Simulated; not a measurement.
Task: The mean radii <r> (bohr) of the occupied orbitals of an atom or ion are listed with their occupations. Calculated with a radial shooting solver on a logarithmic mesh with Libxc functionals: scalar-relativistic Kohn-Sham, BLYP, spin-polarised, spherical densities, finite nucleus; Fermi nuclear charge, rms radius of each element as measured or else 0.836 A^(1/3) + 0.57 fm.

orbital  occ.      <r>
1s down     1  0.01301
1s up       1  0.01301
2s up       1  0.05458
2s down     1  0.05458
2p up       3  0.05129
2p down     3  0.05129
3s up       1   0.1406
3s down     1   0.1406
3p up       3   0.1454
3p down     3   0.1453
3d up       5   0.1323
3d down     5   0.1323
4s up       1   0.2980
4s down     1   0.2981
4p up       3   0.3193
4p down     3   0.3195
4d up       5   0.3255
4d down     5   0.3258
4f up       7   0.3089
4f down     4   0.3094

Name the element and its charge. Open shells, if any, are filled with parallel spins first.

Result: Z = 95, americium, charge +38: Am38+ in [Kr] 4d10 4f11. The 1s radius gives Z: for a bare nucleus <r> = (2 gamma + 1)/(2Z) with gamma = sqrt(1 - (Z/c)^2), 0.01285 bohr for Z = 95, and screening makes it slightly larger (0.01301 here). The occupations add up to 57, and the charge is Z minus that.

Run time: the run behind this took 0.31 s of wall time on one thread (processor not recorded).
